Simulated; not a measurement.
Ligand exchange: GeH2(CH3)I + C3H8S → GeH2(CH3)(SH) + C3H7I

Species: GeH2(CH3)I, singlet; C3H8S (2-propanethiol) `CC(C)S`, singlet; GeH2(CH3)(SH), singlet; C3H7I (2-iodopropane) `CC(C)I`, singlet. The partners trade I for SH: Ge–I and C–SH bonds give way to Ge–SH and C–I.

Shapes, held fixed at every level: PBE0-D4/def2-TZVP. Flexible molecules stand in one conformer, not always the lowest. Programs: an electronic-structure code. The zero-point and thermal change to 298 K, harmonic and unscaled (PBE0-D4/def2-TZVP), is -1.5 kJ/mol.

Estimate ΔH(298 K) of this reaction.

The highest level, CCSD(T)/def2-TZVPP, gives ΔH(298 K) = +25.7 kJ/mol; the levels span +25.7 to +40.1. The column of differences is taken from that level and isn't an error. No measured value is set beside it here. For atoms past krypton def2 sets carry core potentials with scalar relativity. Relativity is left out for Ge. Outer-core shells of Ge, I are correlated, in sets that cover them unevenly.

```
             level                   kind  ΔH(298 K) (kJ/mol)  less CCSD(T)/def2-TZVPP
     HF/def2-TZVPP           Hartree–Fock               +40.1                    +14.4
  SPW92/def2-TZVPP                    LDA               +32.1                     +6.4
PBE0-D4/def2-TZVPP          global hybrid               +33.1                     +7.4
 B2PLYP/def2-TZVPP          double hybrid               +29.4                     +3.7
    MP2/def2-TZVPP    perturbation theory               +26.4                     +0.7
   CCSD/def2-TZVPP  coupled cluster or CI               +28.0                     +2.3
CCSD(T)/def2-TZVPP  coupled cluster or CI               +25.7                      0.0
```

Run times: 20 timed runs behind this (inputs of 8 to 12 atoms) needed 0.85 s to 2.6 min of wall time each (median 3.9 s), on 2 to 4 threads of various AMD EPYC, Arm Neoverse and Intel Xeon processors (where recorded), plus one NVIDIA H100 GPU for one of the runs. Some hosts and some GPUs were shared with other jobs. The program was a development build.
